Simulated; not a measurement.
Input:

Input:
```yaml
crystal:
  periodic: [false, false, false]
  atoms:
    - {symbol: Zr, position_ang: [0.00000000, 0.00000000, 0.00000000]}
    - {symbol: I, position_ang: [0.00000000, 0.00000000, 2.73971683]}
    - {symbol: I, position_ang: [-0.00000000, -0.00000000, -2.73971683]}
basis:
  gaussian:
    orbitals: def2-TZVPD
hamiltonian:
  xc: {name: BHLYP}
magnetization: {spin_polarized: true, initial_magnetization: 2}
output: {forces: true}
```

Question: Predict the final energy.

Answer: -642.36432 Eh (BHLYP/def2-TZVPD). The basis has 158 functions.

The spin state was set by rule; other spins were not relaxed.
